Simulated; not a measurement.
Someone meant to run CCSD/cc-pVDZ on O (SMILES [O-]), charge -1, doublet (a gas-phase anion, which may not be bound at this level).

The program was given this input:
Input:
```yaml
crystal:
  periodic: [false, false, false]
  atoms:
    - {symbol: O, position_ang: [0.00000000, 0.00000000, 0.00000000]}
basis:
  gaussian:
    orbitals: cc-pVDZ
magnetization: {spin_polarized: true, initial_magnetization: 1}
correlation: {method: ccsd}
```

What the program printed (banner, timings and long lists left out):

```
Error: a molecule whose nuclei and cores have a total charge of 8 cannot have a net charge of 0 together with 1 unpaired electrons
```

Why isn't this the intended calculation, and what should change?

The input has no total_charge line, so the charge defaults to 0. The program stops before any SCF cycle: `Error: a molecule whose nuclei and cores have a total charge of 8 cannot have a net charge of 0 together with 1 unpaired electrons`. Mend: total_charge -1.
```diff
     orbitals: cc-pVDZ
+total_charge: -1
 magnetization: {spin_polarized: true, initial_magnetization: 1}
```
The mended run converges to -74.87284 Eh.
